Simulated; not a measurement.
Results of a calculation; reference values are marked as such.
Isoelectronic series with 56 electrons, all held in the configuration [Xe] 4f2, which need not be the ground one along the series. Level of theory: scalar-relativistic Kohn-Sham, r2SCAN, spin-unpolarised, spherical densities, finite nucleus; meta-GGA in the generalised Kohn-Sham scheme; Fermi nuclear charge, rms radius of each element as measured or else 0.836 A^(1/3) + 0.57 fm (a radial shooting solver on a logarithmic mesh with Libxc functionals). Total energies (hartree) and orbital eigenvalues (hartree) (* marks an orbital that is empty in some or all of the ions):

\begin{tabular}{lrrrrr}
ion & E (hartree) & 5d* & 4f & 5p & 5s \\ \hline
Pr3+ & -9236.5569 & -0.85250 & -1.07182 & -1.75051 & -2.44947 \\
Pm5+ & -10015.8850 & -1.80980 & -2.63817 & -2.95131 & -3.79544 \\
Eu7+ & -10831.8023 & -2.97982 & -4.54686 & -4.36022 & -5.36033 \\
Tb9+ & -11684.8226 & -4.34417 & -6.76089 & -5.96313 & -7.12971 \\
Ho11+ & -12575.3370 & -5.89382 & -9.26270 & -7.75342 & -9.09781 \\
Tm13+ & -13504.0118 & -7.62331 & -12.04195 & -9.72730 & -11.26225 \\
Lu15+ & -14471.3525 & -9.52902 & -15.09189 & -11.88251 & -13.62219 \\
Ta17+ & -15478.1836 & -11.60846 & -18.40776 & -14.21770 & -16.17811 \\
Re19+ & -16525.1153 & -13.85988 & -21.98611 & -16.73214 & -18.93102 \\
Ir21+ & -17612.9324 & -16.28200 & -25.82431 & -19.42556 & -21.88265 \\
Au23+ & -18742.4802 & -18.87393 & -29.92032 & -22.29800 & -25.03526 \\
Tl25+ & -19914.6527 & -21.63500 & -34.27253 & -25.34977 & -28.39155 \\
Bi27+ & -21130.4135 & -24.56481 & -38.87963 & -28.58137 & -31.95466 \\
At29+ & -22390.8780 & -27.66305 & -43.74056 & -31.99350 & -35.72828 \\
Fr31+ & -23696.7644 & -30.92961 & -48.85452 & -35.58702 & -39.71582 \\
Ac33+ & -25050.1189 & -34.36441 & -54.22066 & -39.36283 & -43.92299 \\
\end{tabular}

4f drops below 5p between Pm5+ and Eu7+. 4f drops below 5s between Tb9+ and Ho11+.

Cost: 16 timed runs behind this took 0.15 to 5.7 s of wall time each (median 0.17 s), on one thread of Arm Neoverse N1. The hosts were shared, so the times are rough.
